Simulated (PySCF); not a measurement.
C₄H₁₁N₂Si (doublet state).
Atom-mapped SMILES: `[H]/[C:1]=[CH:2]\[C@@H:3]([CH3:4])[NH:5][SiH2:6][NH2:7]` (hydrogens: H8 on C1; H9 on C2; H10 on C3; H11, H12, H13 on C4; H14 on N5; H15, H16 on Si6; H17, H18 on N7)

Geometry (GFN2-xTB, Å), atoms numbered from 1 in this order:
```xyz
18
C4H11N2Si angstrom
C     -2.2800   -1.6882   -0.0786
C     -1.5876   -0.8380    0.5950
C     -0.8741    0.4053    0.0076
C     -1.4207    1.6525    0.6968
N      0.5394    0.3001    0.1716
Si     1.5361   -0.6630   -0.8527
N      3.1035   -0.4177   -0.1758
H     -2.5591   -1.7978   -1.1033
H     -1.4267   -0.9370    1.6610
H     -1.0832    0.4436   -1.0647
H     -2.4940    1.7295    0.5417
H     -0.9397    2.5404    0.2911
H     -1.2250    1.6090    1.7671
H      0.8107    0.3603    1.1433
H      1.2921   -0.1469   -2.2078
H      1.3268   -2.1126   -0.8097
H      3.8562   -0.9629   -0.5603
H      3.4166    0.5296   -0.0341
```

The hyperfine couplings belong to this conformer and change with its torsions.

Method used: UKS B3LYP, pcH-1 on C H N Si, non-relativistic, mean-field spin-orbit, GIAO (PySCF). The structure is a single GFN2-xTB conformer in the gas phase; no vibrational or solvent corrections. The geometry wasn't refined by DFT: couplings that depend on bond lengths, twists or pyramidal angles can differ widely from those at the functional's own minimum. No stability test was run, so a lower SCF solution isn't excluded.

Problem. Predict the first-order ENDOR lines of N5, H9, H8, H10, H16, H11/H12/H13 and H14 under fast tumbling at B = 1218.5 mT (Q band).

Solution. ν± = |νn ± a/2|, one line for each electron-spin manifold; νn = |g_N| × 7.62259 MHz/T × B.

```csv
nuclei,isotope,g_N,νn (MHz),a_iso (MHz),lower line (MHz),upper line (MHz)
N5,14N,0.4038,3.75,-0.75,3.37,4.13
H9,1H,5.5857,51.88,103.06,0.35,103.41
H8,1H,5.5857,51.88,48.85,27.46,76.31
H10,1H,5.5857,51.88,-6.65,48.56,55.21
H16,1H,5.5857,51.88,2.80,50.48,53.28
H11/H12/H13,1H,5.5857,51.88,1.00,51.38,52.38
H14,1H,5.5857,51.88,-0.89,51.44,52.32
```

Problem. Which pairs are centred on the nuclear Larmor frequency, and which on half the coupling?

Solution. Centred on νn, since |a| < 2νn: N5, H9, H8, H10, H16, H11/H12/H13 and H14. No pair has |a| > 2νn.

Class means assume fast exchange of nuclei equivalent by connectivity; if that motion is slow, each nucleus keeps its own coupling.

The largest Mulliken spin populations are on C1 (+1.01), C2 (-0.16) and C3 (+0.08). No atom but C1 exceeds +0.15.

Run time: the PySCF run behind this (18 atoms in its input) took 95 s on one thread of Arm Neoverse V2, with a peak memory of 1.1 GiB. The host was shared with other jobs.
